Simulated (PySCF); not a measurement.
Bond energies at CCSD(T)/def2-TZVPP beside a composite method

PySCF, lowest determinants of a PBE0 search. The composite is CCSD(T) extrapolated to the basis-set limit from two correlation-consistent sets, with core-valence (CV) and scalar-relativistic (SR) terms as its label shows; it has no spin–orbit coupling and nothing beyond (T).

```tsv
species	state (unpaired electrons)	De CCSD(T) (eV)	De composite (eV)	composite	dissociates to
AtF	singlet (closed shell)	2.68	2.92	CCSD(T)/CBS(TQ)+CV	At + F
SiH	doublet (π ↑)	3.12	3.20	CCSD(T)/CBS(TQ)+CV+SR	Si + H
InCl	singlet (closed shell)	4.47	4.61	CCSD(T)/CBS(DT)+CV	In + Cl
TlC	quartet (σ ↑, π ↑↑)	2.56	2.62	CCSD(T)/CBS(DT)+CV	Tl + C
TeF	doublet (π ↑)	3.29	3.58	CCSD(T)/CBS(TQ)+CV	Te + F
TeCl	doublet (π ↑)	2.50	2.76	CCSD(T)/CBS(TQ)	Te + Cl
BeCl	doublet (σ ↑)	3.62	4.00	CCSD(T)/CBS(TQ)+CV+SR	Be + Cl
SeS	triplet (π ↑↑)	3.70	3.95	CCSD(T)/CBS(TQ)	Se + S
```

Task: Does CCSD(T) bind more or less than the composite, by how much on average, and where is the difference largest?

Result: CCSD(T)/def2-TZVPP binds less on average, method and basis taken together: the mean signed difference is -0.21 eV and the mean absolute one 0.21 eV; it is largest for BeCl (-0.38 eV).

The molecules are drawn from runs that passed checks on state, spin purity and fit, so the hardest cases are missing and the errors look smaller than over all diatomics.

Correlated steps freeze the inner cores (5 to 14 orbitals); shallow outer-core shells are correlated. UHF and ROHF references stand side by side, which adds small steps between rows. Spin–orbit coupling is left out, which matters for elements this heavy, above all for dissociation energies. Where the molecule has an RHF reference, its open-shell atoms are computed with UHF. States were picked by a PBE0 search and need not be the measured ground states.
